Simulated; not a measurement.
`C[SiH2]C1CC1` and `FC1CC1` differ in one atom or group.

PBE0-D4/def2-TZVP geometries, multiplicity 1. Each molecule was computed in one conformer, which needn't be the lowest.

| property | `C[SiH2]C1CC1` |
| --- | --- |
| LUMO energy (PBE0/def2-TZVPP) / eV | 0.98 |
| HOMO–LUMO gap (PBE/def2-TZVPP) / eV | 7.03 |
| HOMO–LUMO gap (PBE0/def2-TZVPP) / eV | 9.07 |
| size of the dipole moment (ωB97M-V/def2-TZVPP) / D | 0.87 |
| HOMO–LUMO gap (B3LYP/def2-TZVPP) / eV | 8.57 |
| size of the dipole moment (PBE/def2-TZVPP) / D | 0.90 |

Problem. Give the same properties after the change, and the shifts. (Best estimate.)

Solution. The program gave:
```tsv
property	`FC1CC1`	shift
LUMO energy (PBE0/def2-TZVPP) / eV	1.58	0.60
HOMO–LUMO gap (PBE/def2-TZVPP) / eV	7.40	0.37
HOMO–LUMO gap (PBE0/def2-TZVPP) / eV	9.78	0.71
size of the dipole moment (ωB97M-V/def2-TZVPP) / D	1.70	0.83
HOMO–LUMO gap (B3LYP/def2-TZVPP) / eV	9.21	0.64
size of the dipole moment (PBE/def2-TZVPP) / D	1.59	0.69
```

With PBE0 the HOMO falls by 0.12 eV and the LUMO rises by 0.60 eV, so the gap widens by about 0.72 eV. PBE moves the HOMO by 0.13 eV and ωB97M-V by -0.22 eV. Dipoles are sizes alone; their direction can turn.

B3LYP here is the variant with VWN-RPA as its local correlation; programs differ in this.

Positive LUMOs are unbound, so they and the gaps depend on the basis.

Wall times of runs on species here (9 to 15 atoms): PBE0-D4/def2-TZVPP single point (2 runs), 1.4 to 2.6 s each on 2 to 4 threads; PBE0-D4/def2-TZVP vibrational analysis, 61 s on 2 threads. The processor was AMD EPYC 9R45 (where recorded). Some hosts were shared, so the times are rough. The program was a development build.
